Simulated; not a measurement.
A set of 12 reactions (group exchange), with CCSD(T)/CBS values in kJ/mol:

```json
{"reaction": "`[SiH3]C(Cl)[TeH]` + `FC#CF` → `FC#C[TeH]` + `FC([SiH3])Cl`", "ΔE": "-74.5"}
{"reaction": "`N#Cc1ccncc1` + `F[SiH](F)F` → `N#C[Si](F)(F)F` + `c1ccncc1`", "ΔE": "-30.7"}
{"reaction": "`C=N[SiH2][GeH3]` + `CC(F)Cl` → `C[CH](Cl)[GeH3]` + `C=N[SiH2]F`", "ΔE": "-183.2"}
{"reaction": "`C=CN[SiH2]C` + `C=C[SiH2]Br` → `C=C[SiH](Br)C=C` + `C[SiH2]N`", "ΔE": "-47.7"}
{"reaction": "`[NH2][Zn][O]CF` + `[AlH2][Cl]` → `[NH2][Zn][AlH][Cl]` + `OCF`", "ΔE": "14.4"}
{"reaction": "`N[CH2][Ga]([NH2])[OH]` + CH₃SH → `[NH2][GaH][OH]` + `CSCN`", "ΔE": "3.5"}
{"reaction": "`B[O][GeH3]` + `C#CO` → `OC#[C][GeH3]` + `BO`", "ΔE": "-1.4"}
{"reaction": "`BC(C)[SeH]` + `C/C(F)=C\\O` → `B/C=C(/C)F` + `CC(O)[SeH]`", "ΔE": "-42.7"}
{"reaction": "`CCCCNC` + CH₄ → `CCCNC` + `CC`", "ΔE": "10.1"}
{"reaction": "`COB(F)Br` + SiH₄ → `FB([SiH3])Br` + CH₃OH", "ΔE": "158.1"}
{"reaction": "`CB[Te][AlH2]` + `C=CC` → `C=[CH][AlH2]` + `CB[Te]C`", "ΔE": "102.8"}
{"reaction": "`OCS[SiH2]S` + `[GaH3]` → `S[SiH2][GaH2]` + `OCS`", "ΔE": "56.8"}
```

Isolated molecules relaxed with PBE0-D4/def2-TZVP; ΔE leaves out vibrations. CBS: MP2 limit from def2 TZ/QZ plus the TZ coupled-cluster correction, frozen cores. This one scheme is used for every species. Double bonds are as drawn, so ΔE can hold a change between cis and trans. Functionals use def2-TZVPP. B3LYP here is the variant with VWN-RPA as its local correlation; programs differ in this. def2 core potentials past Kr. For Br, Ga, Ge, Se, Te outer-core shells are correlated without core-valence functions, which leaves a few kJ/mol of doubt a bond. Scalar relativity is left out up to krypton. One conformer a species, not always the lowest.

**Question.** Give the mean, mean absolute and largest difference (level minus CCSD(T)/CBS, kJ/mol) for: PBE-D4, r2SCAN-D4, B3LYP-D4, PBE, PBE0, B3LYP, HF/def2-TZVPP, MP2/def2-TZVPP, SCS-MP2/def2-TZVPP, CCSD/def2-TZVPP, HF/def2-QZVPP, HF/CBS(def2), MP2/CBS(def2), CCSD/CBS(def2). (An estimate is asked.)

**Answer.** Computed: 
```
             level  mean  mean absolute  largest
            PBE-D4   2.2            9.5     34.5
         r2SCAN-D4   2.3            6.2     20.0
          B3LYP-D4   2.5            5.0     15.5
               PBE   1.1           10.5     36.2
              PBE0   1.4            9.0     27.6
             B3LYP   0.9            7.2     18.3
     HF/def2-TZVPP   1.2            8.7    -20.4
    MP2/def2-TZVPP   1.4            4.5     -9.5
SCS-MP2/def2-TZVPP   1.1            3.8      9.4
   CCSD/def2-TZVPP   0.4            2.6     -6.6
     HF/def2-QZVPP   1.3            9.1    -19.7
      HF/CBS(def2)   1.3            9.2    -19.6
     MP2/CBS(def2)   0.8            4.9    -14.6
    CCSD/CBS(def2)  -0.2            1.5     -3.6
```

The largest T1 diagnostic in the set is 0.015, for `[NH2][Zn][O]CF` (customary mark 0.02).

CCSD(T)/CBS is a level of theory with its own doubt, and the functionals carry their triple-zeta basis error, so these figures describe this set and don't rank the functionals.

Wall-clock times of runs on species here (4 to 19 atoms): PBE-D4/def2-TZVPP single point (48 runs), 0.3 to 4 s each on 2 to 4 threads, plus one NVIDIA H100 GPU for 4 of the runs; B3LYP-D4/def2-TZVPP single point (48 runs), 0.4 to 7.5 s each on 2 to 4 threads, plus one NVIDIA H100 GPU for 4 of the runs; r2SCAN-D4/def2-TZVPP single point (48 runs), 0.6 to 8 s each on 2 to 4 threads, plus one NVIDIA H100 GPU for 4 of the runs; PBE0-D4/def2-TZVP relaxation (48 runs), 0.85 s to 1.9 min each on 2 to 4 threads, plus one NVIDIA H100 GPU for 5 of the runs; CCSD(T)/def2-QZVPP single point (10 runs), 4.3 s to 4.8 min each on 2 to 4 threads; PBE0-D4/def2-TZVP vibrational analysis (38 runs), 1.7 s to 4.3 min each on 2 to 4 threads, plus one NVIDIA H100 GPU for 3 of the runs. They ran on various AMD EPYC, Arm Neoverse and Intel Xeon processors (where recorded). Some hosts and some GPUs were shared, so the times are rough. The program was a development build.
